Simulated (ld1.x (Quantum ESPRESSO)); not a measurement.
neptunium TM: all-electron and pseudo phase curves

- Element: Np
- Generator: ld1.x (Quantum ESPRESSO) 7.5
- Type: norm-conserving Troullier–Martins (Kleinman–Bylander form)
- Functional: PBE
- Relativity: scalar-relativistic
- Frozen core: [Rn]
- Valence charge: 7
- Reference configuration: 5f4 6d1 7s2 7p0
- Partial waves: 7s (bound): rc 2.55 bohr; 7p (bound, empty): rc 3.35 bohr; 6d (bound): rc 4.20 bohr; 5f (bound): rc 1.60 bohr
- Local potential: all-electron potential smoothed inside 2.25 bohr (lloc = -2)
- Core correction: none

The phase is arctan(r·u′/u) with u = r·R(r), unwrapped; energies in Ry, scanned from -2 to 5 Ry. A pole is an energy at which the radial function vanishes at the test radius. The pseudo phase is shifted by a multiple of π to meet the all-electron one at the reference energy, and phase errors are pseudo minus all-electron; the curves can meet again beyond the range given. Levels narrower than the energy grid can be missing from the lists of poles.

**Question.** For each channel, where are the poles, and over which energies does the pseudopotential scatter like the atom?

**Answer.**

| channel | radius (bohr) | reference energy (Ry) | poles, all-electron | poles, pseudo | unbroken range about the reference energy with phases within 0.05 rad | phase error 1 Ry above the reference energy (rad) |
| --- | --- | --- | --- | --- | --- | --- |
| s | 4.53 | -0.32 | 0.13, 3.02 | -1.14, 0.14, 3.06 | -1.1 to 1.0 | +0.017 |
| p | 4.53 | -0.08 | -1.75, 0.88, 4.09 | -0.21, 1.02, 3.91 | -0.2 to 1.4 | +0.034 |
| d | 4.53 | -0.17 | 0.01, 2.16 | 0.01, 2.20 | below 0.8 | +0.045 |
| f | 4.53 | -0.31 | -0.30, 1.54, 4.19 | -0.30, 1.59, 4.52 | below 0.6 | +0.058 |

Note: ghost states, extra bound levels that the all-electron valence spectrum of the same l lacks: s at -15.5 eV, p at -3.0 eV. A true bound ghost makes a file unfit for plane-wave use.

Phases in the f channel:

| E (Ry) | all-electron | pseudo |
| --- | --- | --- |
| -2.00 | 1.424 | 1.424 |
| -1.76 | 1.415 | 1.415 |
| -1.52 | 1.405 | 1.405 |
| -1.28 | 1.393 | 1.393 |
| -1.04 | 1.377 | 1.377 |
| -0.80 | 1.356 | 1.356 |
| -0.56 | 1.323 | 1.323 |
| -0.32 | -0.331 | -0.328 |
| -0.08 | -1.876 | -1.875 |
| 0.16 | -1.986 | -1.984 |
| 0.40 | -2.241 | -2.232 |
| 0.64 | -3.171 | -3.117 |
| 0.88 | -4.234 | -4.204 |
| 1.12 | -4.531 | -4.515 |
| 1.36 | -4.653 | -4.640 |
| 1.60 | -4.729 | -4.715 |
| 1.84 | -4.793 | -4.774 |
| 2.08 | -4.868 | -4.836 |
| 2.32 | -4.995 | -4.923 |
| 2.56 | -5.382 | -5.104 |
| 2.80 | -6.952 | -5.825 |
| 3.04 | -7.539 | -7.252 |
| 3.28 | -7.689 | -7.589 |
| 3.52 | -7.758 | -7.702 |
| 3.76 | -7.801 | -7.761 |
| 4.00 | -7.833 | -7.799 |
| 4.24 | -7.859 | -7.827 |
| 4.48 | -7.884 | -7.850 |
| 4.72 | -7.910 | -7.872 |
| 4.96 | -7.941 | -7.893 |

The phases are scanned on a grid, which can step over a narrow ghost, so a range of agreement may be shorter than given.

Cost: the run behind this took 1.9 s (wall time) on one thread (processor not recorded).
